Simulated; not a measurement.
## Which method gave which barrier?

Saddle point of CH10AlNO, closed shell (CH₈AlN ([CH3][AlH2][NH3]) + H₂O → AlNH₆O ([NH3][AlH2][OH]) + CH₄; bonds formed: Al1–O8, C2–H7; bonds broken: Al1–C2, H7–O8), PBE0-D4/def2-TZVP structure:

```xyz
14
angstrom
Al -0.3485 0.1237 -0.3319
C 1.0912 -1.1204 -1.3650
H -1.6261 -0.8253 -0.5407
H -0.1235 1.5577 -1.0177
H -1.0609 1.8837 1.6844
N -1.4739 1.0523 1.2758
H 1.2970 -0.6852 0.1391
O 0.9866 -0.2299 1.0923
H 0.5856 -0.8279 -2.2957
H 2.1536 -0.9241 -1.5578
H 0.9568 -2.2020 -1.2719
H -2.3658 1.3158 0.8707
H -1.6587 0.3883 2.0203
H 1.5866 0.4933 1.2983
```

Program: an electronic-structure code. Basis: def2-TZVPP, with def2-QZVPP for the basis limit. Cores are frozen in the correlated methods. Extrapolation: Hartree–Fock as exp(−7.88 √X), correlation as X^−2.97. Four methods, as single points on the PBE0-D4 structures, gave these electronic barriers from the start structure: 68.3, 85.7, 112.1, 138.6 kJ/mol.

Q: The methods were, in alphabetical order, BHLYP-D4, HF, r2SCAN-D4, SPW92. Which gave which? (A judgement: the text doesn't fix the answer.)

A: By the calculation: SPW92 68.3; r2SCAN-D4 85.7; BHLYP-D4 112.1; HF 138.6 kJ/mol. For comparison, CCSD(T) at an estimated basis limit (MP2 extrapolated from triple and quadruple zeta, plus CCSD(T) − MP2 in triple zeta) gives 100.3 kJ/mol.

No T1 diagnostic of these runs exceeds 0.010.

Labels in which every atom is bracketed show which atoms are joined, not bond orders.

For scale, one of the runs: CCSD(T)/def2-TZVPP, 275 basis functions, launched by `dft run in.yaml --threads 8 --pin off --events-out ev --progress --plain --max-ram 19148MiB`. Time: 110 s of wall clock on 8 CPU threads of an Arm Neoverse V1; the host was shared. Peak host memory: 7.5 GiB.
